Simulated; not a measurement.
Program: an electronic-structure code.

Basis-set series for CH$_{6}$GeInN. Total charge 0; spin multiplicity 1. In takes the def2 core potential. The bonds changed during the relaxation, so this is another structure than the one it started from. The geometry is a stationary point of PBE0-D4/def2-TZVP.

| atom | x (Å) | y (Å) | z (Å) |
| --- | --- | --- | --- |
| Ge1 | 0.8751 | 0.8886 | -0.3091 |
| N2 | -0.4767 | -0.3690 | 0.0687 |
| C3 | -1.5657 | -0.3658 | -0.5629 |
| In4 | 0.1096 | -2.0247 | 1.9234 |
| H5 | 1.1205 | 1.7035 | 0.9590 |
| H6 | 0.3074 | 1.7823 | -1.4414 |
| H7 | 2.1067 | 0.1208 | -0.7847 |
| H8 | -1.8071 | 0.3499 | -1.3604 |
| H9 | -2.3349 | -1.1074 | -0.3229 |
| H10 | 1.6651 | -0.9782 | 1.8302 |

```tsv
functional	basis	functions	energy (Eh)	HOMO (eV)	LUMO (eV)
PBE0-D4	def2-TZVPP	244	-2363.22880	-5.05	-1.62
PBE0-D4	def2-QZVPP	465	-2363.28047	-5.07	-1.65
ωB97M-V	def2-TZVPP	244	-2363.38224	-7.03	0.16
ωB97M-V	def2-QZVPP	465	-2363.43269	-7.04	0.11
```

Q: Give the rows for def2-SVP. (An estimate is asked.)

A: The calculation gave: 
```csv
functional,basis,functions,energy (Eh),HOMO (eV),LUMO (eV)
PBE0-D4,def2-SVP,116,-2362.85395,-4.96,-1.52
ωB97M-V,def2-SVP,116,-2363.00155,-6.90,0.35
```

Positive LUMOs are unbound and depend on the basis. Scalar relativity is left out up to krypton.

Wall times of runs on this molecule (10 atoms): PBE0-D4/def2-SVP single point, 1.2 s; wB97M-V/def2-SVP single point, 3.7 s; B97M-V/def2-TZVPP single point, 6.5 s; wB97M-V/def2-TZVPP single point, 8.5 s; wB97M-V/def2-QZVPP single point, 15 s; PBE0-D4/def2-TZVP vibrational analysis, 2 min. They ran on 4 threads (processor not recorded). The program was a development build.
